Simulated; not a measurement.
Reactions of CH7ClGeO2Si (`C[O][Ge]([OH])([SiH3])[Cl]`).

Gas-phase electronic energies from the program, PBE0-D4/def2-TZVP geometries. CBS: MP2 limit from def2 TZ/QZ plus the TZ coupled-cluster correction, frozen cores. DFT in def2-TZVPP. For Ge, Sc outer-core shells are correlated without core-valence functions, which leaves a few kJ/mol of doubt a bond. Scalar relativity is left out up to krypton. One conformer a species, not always the lowest. Close contacts that the SMILES don't draw, and that count in the energies: Cl···B 2.39 Å in `CBC(F)Cl`.

| reaction | CCSD(T)/CBS(def2) (eV) |
| --- | --- |
| `C[O][Ge]([OH])([SiH3])[Cl]` + `OC[SiH2]Cl` → `C[O][GeH]([OH])[Cl]` + `[SiH3]OC[SiH2]Cl` | -0.68 |
| `C[O][Ge]([OH])([SiH3])[Cl]` + `C=NC(=N)O` → `C=NC(=N)OC` + `[OH][Ge]([OH])([SiH3])[Cl]` | ? |
| `C[O][Ge]([OH])([SiH3])[Cl]` + `NCF` → `C[O][Ge]([OH])([F])[Cl]` + `NC[SiH3]` | -0.72 |
| `C[O][Ge]([OH])([SiH3])[Cl]` + `CC#[C][GeH3]` → `[SiH3]C#[C][GeH3]` + `C[O][Ge]([CH3])([OH])[Cl]` | ? |
| `C[O][Ge]([OH])([SiH3])[Cl]` + `CO[SiH](C)O` → `C[O][Ge]([CH3])([OH])[Cl]` + `C[SiH](O)O[SiH3]` | -2.03 |
| `C[O][Ge]([OH])([SiH3])[Cl]` + `[OH][Sc]([F])[F]` → `[OH][Ge]([OH])([SiH3])[Cl]` + `C[O][Sc]([F])[F]` | -0.06 |
| `C[O][Ge]([OH])([SiH3])[Cl]` + `CBC(F)Cl` → `CBC([SiH3])Cl` + `C[O][Ge]([OH])([F])[Cl]` | -1.32 |
| `C[O][Ge]([OH])([SiH3])[Cl]` + `C=C[Si](N)(O)F` → `C=C[Si](N)(F)O[SiH3]` + `C[O][GeH]([OH])[Cl]` | -0.85 |
| `C[O][Ge]([OH])([SiH3])[Cl]` + `NBS` → `CNBS` + `[OH][Ge]([OH])([SiH3])[Cl]` | ? |
| `C[O][Ge]([OH])([SiH3])[Cl]` + `CC[O][AlH2]` → `[AlH2][O]C[SiH3]` + `C[O][Ge]([CH3])([OH])[Cl]` | -0.03 |

(1) Fill in the missing values. (Best estimate.)

Largest T1 diagnostic: 0.017, for `[OH][Sc]([F])[F]`.

Results:

(1) The calculation gave: `C[O][Ge]([OH])([SiH3])[Cl]` + `C=NC(=N)O` → `C=NC(=N)OC` + `[OH][Ge]([OH])([SiH3])[Cl]`: -0.13 eV; `C[O][Ge]([OH])([SiH3])[Cl]` + `CC#[C][GeH3]` → `[SiH3]C#[C][GeH3]` + `C[O][Ge]([CH3])([OH])[Cl]`: -0.49 eV; `C[O][Ge]([OH])([SiH3])[Cl]` + `NBS` → `CNBS` + `[OH][Ge]([OH])([SiH3])[Cl]`: -0.25 eV.

Wall times of runs on species here (5 to 15 atoms): PBE0-D4/def2-TZVPP single point (25 runs), 0.9 to 13 s each on 2 to 4 threads, plus one NVIDIA H100 GPU for 5 of the runs; PBE0-D4/def2-TZVP relaxation (25 runs), 4.7 s to 2.7 min each on 2 to 4 threads, plus one NVIDIA H100 GPU for 6 of the runs; CCSD(T)/def2-TZVPP single point (25 runs), 6.5 s to 9.1 min each on 2 to 4 threads, plus one NVIDIA H100 GPU for 6 of the runs; PBE0-D4/def2-TZVP vibrational analysis (15 runs), 32 s to 3.8 min each on 2 to 4 threads. They ran on various AMD EPYC, Arm Neoverse and Intel Xeon processors (where recorded). Some hosts and some GPUs were shared, and the program was a development build.
